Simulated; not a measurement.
The gradient vanishes at this geometry of C2H8Ge2 (drawn as C=[CH][GeH2][GeH3]) (point group Cs).

```xyz
12

C     -2.5176    -0.5845    -0.0299
C     -1.1858    -0.6957    -0.0031
Ge     0.0440     0.8372    -0.0209
Ge     2.3683     0.0808     0.0402
H     -3.1685    -1.4643    -0.0187
H     -3.0251     0.3838    -0.0641
H     -0.7381    -1.6947     0.0309
H     -0.2009     1.6863    -1.2968
H     -0.2454     1.7510     1.1998
H      3.1454     0.5494    -1.2136
H      2.4216    -1.4677     0.0838
H      3.1020     0.6185     1.2924
```
Charge 0, spin multiplicity 1.

**Question.** A frequency calculation with PBE/def2-TZVP, restricted follows. What does it show?

**Answer.** Saddle of order 2, 80i, 67i cm⁻¹. Modes (cm⁻¹): 80i, 67i, 84, 235, 299, 315, 426, 444, 515, 552, 660, 676 (the lowest ones). The lowest imaginary mode moves mainly H6, H7. Stepping along it and relaxing lowers the energy by 2.05 kcal/mol: the bonds are kept (that point against this one: another conformation, C–C–Ge–Ge torsions 115° against 180°), and the point group is then C1 (minimum).
